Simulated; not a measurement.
The numbers below are computed, except where a source is named.
Fr, 87 electrons, occupied as [Rn] 7s1 (the NIST ground configuration).

Level of theory: scalar-relativistic Kohn-Sham, r2SCAN, spin-polarised, spherical densities, finite nucleus; open shells are filled with parallel spins first (spin-orbit coupling, left out, can overturn this in heavy ions); meta-GGA in the generalised Kohn-Sham scheme; Fermi nuclear charge, rms radius 5.6951 fm; hard spherical wall at 8 bohr (a radial shooting solver on a logarithmic mesh with Libxc functionals).

Energy parts (Ry):
part                        energy
total                  -48502.5735
kinetic                 55796.7402
electron-nucleus      -121796.9127
Hartree                 18354.4036
exchange-correlation     -856.8047

Orbitals (lengths in bohr, moments of r in powers of bohr; r(max) is where P^2 peaks):
orbital  occ.  eigenvalue (Ry)    r(max)      <r^2>
1s up       1        -7454.774  0.008953  0.0003057
1s down     1        -7454.774  0.008953  0.0003057
2s up       1        -1366.230   0.05251   0.004599
2s down     1        -1366.230   0.05251   0.004599
2p up       3        -1155.106   0.04426   0.004006
2p down     3        -1155.106   0.04426   0.004006
3s up       1        -337.9571    0.1482    0.02944
3s down     1        -337.9568    0.1482    0.02944
3p up       3        -278.2190    0.1496    0.03100
3p down     3        -278.2188    0.1496    0.03100
3d up       5        -221.6764    0.1222    0.02577
3d down     5        -221.6762    0.1222    0.02577
4s up       1        -82.30700    0.3316     0.1382
4s down     1        -82.30644    0.3316     0.1382
4p up       3        -62.67700    0.3516     0.1594
4p down     3        -62.67637    0.3516     0.1594
4d up       5        -41.26916    0.3560     0.1763
4d down     5        -41.26845    0.3560     0.1763
4f up       7        -18.07247    0.3150     0.1865
4f down     7        -18.07179    0.3150     0.1865
5s up       1        -16.50900    0.7051     0.6323
5s down     1        -16.50813    0.7051     0.6322
5p up       3        -10.72170    0.7826     0.8089
5p down     3        -10.72046    0.7826     0.8086
5d up       5         -4.27041    0.9061      1.223
5d down     5         -4.26737    0.9059      1.223
6s up       1         -2.08967     1.586      3.542
6s down     1         -2.08742     1.588      3.550
6p up       3         -0.87534     1.938      5.972
6p down     3         -0.86991     1.937      5.740
6d up       0          0.08821     3.661      17.89
6d down     0          0.16805     3.134      17.37
7s up       1         -0.09977     4.284      21.24
7s down     0          0.03224     4.249      21.28
7p up       0          0.16096     5.071      25.18
7p down     0          0.26850     5.498      27.83

The highest occupied level is 7s up at -1.357 eV. The spin density at the nucleus is 89.20 e/bohr^3 (1s 0.44, 2s 0.14, 3s 0.06, 4s 0.00, 5s 0.17, 6s 3.34, 7s 85.05). The electron density at the nucleus is 4.457e+06 e/bohr^3 (large components only).

Cost: the run behind this took 0.28 s of wall time on one thread (processor not recorded).
